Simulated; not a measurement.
Question: Coulomb parameter of the 3d shell of the manganese ion Mn2+ in the model configuration [Ar] 3d3 4p2, as a second difference U = [E(n + 0.5) + E(n - 0.5) - 2 E(n)] / (0.5)^2 with all orbitals relaxed. "Bare": the charge of the atom changes with n. "Screened": the 4p shell takes up the change at fixed total charge, which measures U(3d,3d) + U(4p,4p) - 2 U(3d,4p). Method: scalar-relativistic Kohn-Sham, PBEsol, spin-unpolarised, spherical densities, finite nucleus; Fermi nuclear charge, rms radius 3.7057 fm; computed with a radial shooting solver on a logarithmic mesh with Libxc functionals. Estimate both.

Answer: U(bare) = 17.806 eV, U(screened by 4p) = 5.980 eV, against the Slater integral F0(3d,3d) = 25.156 eV with frozen orbitals.

Timing: 5 timed runs behind this took 0.07 to 0.08 s of wall time each (median 0.08 s), on one thread (processor not recorded).
